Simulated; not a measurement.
Species: the lawrencium ion Lr+. Configuration: [Rn] 5f14 7s2 (the NIST ground configuration).

Method: Dirac Kohn-Sham, PBE, spin-unpolarised, spherical densities, point nucleus; computed with a radial shooting solver on a logarithmic mesh with Libxc functionals.

Energy parts (eV):
total: -1028191.15
kinetic: 1367489.81
electron-nucleus: -2755156.06
Hartree: 375672.39
exchange-correlation: -16197.29

Orbitals (lengths in bohr, moments of r in powers of bohr; r(90%) holds 90 % of the orbital's charge):
| orbital | occ. | eigenvalue (eV) | r(90%) | <r^4> |
|---|---|---|---|---|
| 1s1/2 | 2 | -153855.7 | 0.0214 | 1.034e-07 |
| 2s1/2 | 2 | -30060.57 | 0.0750 | 0.00001317 |
| 2p1/2 | 2 | -29061.16 | 0.0643 | 7.258e-06 |
| 2p3/2 | 4 | -22214.84 | 0.0801 | 0.00001721 |
| 3s1/2 | 2 | -7853.218 | 0.183 | 0.0004695 |
| 3p1/2 | 2 | -7404.512 | 0.175 | 0.0003903 |
| 3p3/2 | 4 | -5780.564 | 0.204 | 0.0007290 |
| 3d3/2 | 4 | -5114.157 | 0.181 | 0.0004476 |
| 3d5/2 | 6 | -4810.731 | 0.189 | 0.0005295 |
| 4s1/2 | 2 | -2131.844 | 0.380 | 0.009048 |
| 4p1/2 | 2 | -1924.284 | 0.380 | 0.008975 |
| 4p3/2 | 4 | -1477.599 | 0.435 | 0.01552 |
| 4d3/2 | 4 | -1162.095 | 0.435 | 0.01527 |
| 4d5/2 | 6 | -1084.515 | 0.451 | 0.01758 |
| 4f5/2 | 6 | -668.8105 | 0.440 | 0.01575 |
| 4f7/2 | 8 | -646.8846 | 0.447 | 0.01683 |
| 5s1/2 | 2 | -504.5116 | 0.754 | 0.1432 |
| 5p1/2 | 2 | -417.8017 | 0.781 | 0.1639 |
| 5p3/2 | 4 | -299.2027 | 0.899 | 0.2881 |
| 5d3/2 | 4 | -175.4149 | 0.996 | 0.4303 |
| 5d5/2 | 6 | -158.1172 | 1.04 | 0.5063 |
| 5f5/2 | 6 | -20.8797 | 1.55 | 2.829 |
| 5f7/2 | 8 | -18.2276 | 1.61 | 3.407 |
| 6s1/2 | 2 | -78.5121 | 1.67 | 3.420 |
| 6p1/2 | 2 | -52.2305 | 1.88 | 5.446 |
| 6p3/2 | 4 | -33.7136 | 2.30 | 12.32 |
| 7s1/2 | 2 | -11.4728 | 4.61 | 193.3 |

The highest occupied level is 7s1/2 at -11.473 eV. For comparison, the ionisation energy in NIST's Atomic Spectra Database is 14.54 eV (theoretical). In exact Kohn-Sham theory the highest level is minus the ionisation energy, but local and semilocal functionals leave it too shallow, through self-interaction and a potential that decays too fast; potentials with the right tail come closer. The density falls to 0.001 e/bohr^3 at r = 4.56 bohr. Summed over all electrons, <r^2> = 70.09 bohr^2, which gives a Langevin (diamagnetic) susceptibility term of -55.5 x 10^-6 cm^3/mol.

Time and hardware: the calculation behind this took 0.22 s (wall time) on one thread (processor not recorded).
